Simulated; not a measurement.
Basis sets compared for Ni(dadMe)(CCH)2 (C8H10N2Ni). Total charge 0; singlet. Geometry PBE0-D4/def2-SVP. The program on 4 threads of AMD EPYC 9R45 on a shared host; times are rough, and most runs start from earlier orbitals.

```xyz
21

Ni    0.3823   -0.0922    0.4592
N    -0.7636   -1.1262   -0.7189
C    -0.9285   -2.5548   -0.6980
C    -1.3991   -0.4077   -1.5728
C    -1.1481    1.0233   -1.4942
N    -0.3168    1.3876   -0.5855
C     0.0135    2.7764   -0.4105
H     0.0555   -3.0254   -0.8340
H    -1.6368   -2.9022   -1.4669
H    -1.2611   -2.8573    0.3049
H    -2.0896   -0.8359   -2.3123
H    -1.6369    1.7363   -2.1721
H    -0.5172    3.4229   -1.1273
H    -0.2203    3.0670    0.6235
H     1.1016    2.8956   -0.5087
C     1.4419    0.9325    1.5246
C     2.1350    1.6770    2.2048
H     2.7523    2.3109    2.8153
C     0.9906   -1.5200    1.4074
C     1.3547   -2.5216    2.0088
H     1.6904   -3.3859    2.5527
```

The restricted singlet is unstable towards broken spin symmetry in Hartree–Fock (as tested in another run); at PBE-D4/def2-SVP, PBE-D4/def2-TZVP, PBE0-D4/def2-SVP, PBE0-D4/def2-TZVP this wasn't settled.

Binding counts from free atoms (Ni triplet, N quartet, C triplet, H doublet) in the same basis, without a counterpoise term.

```csv
level,functions,energy (Eh),HOMO (eV),LUMO (eV),binding per atom (eV),wall time
PBE-D4/def2-SVP,221,-1927.3288,-4.62,-3.66,4.68,1.6 s
PBE0-D4/def2-SVP,221,-1927.3174,-5.93,-3.08,4.49,2.9 s
```

Estimate the rows for PBE-D4/def2-TZVP, PBE0-D4/def2-TZVP (with forces).


```tsv
level	functions	energy (Eh)	HOMO (eV)	LUMO (eV)	binding per atom (eV)	wall time
PBE-D4/def2-TZVP	415	-1928.0078	-4.85	-3.81	4.59	3.2 s
PBE0-D4/def2-TZVP (with forces)	415	-1927.9850	-6.09	-3.20	4.41	11 s
```
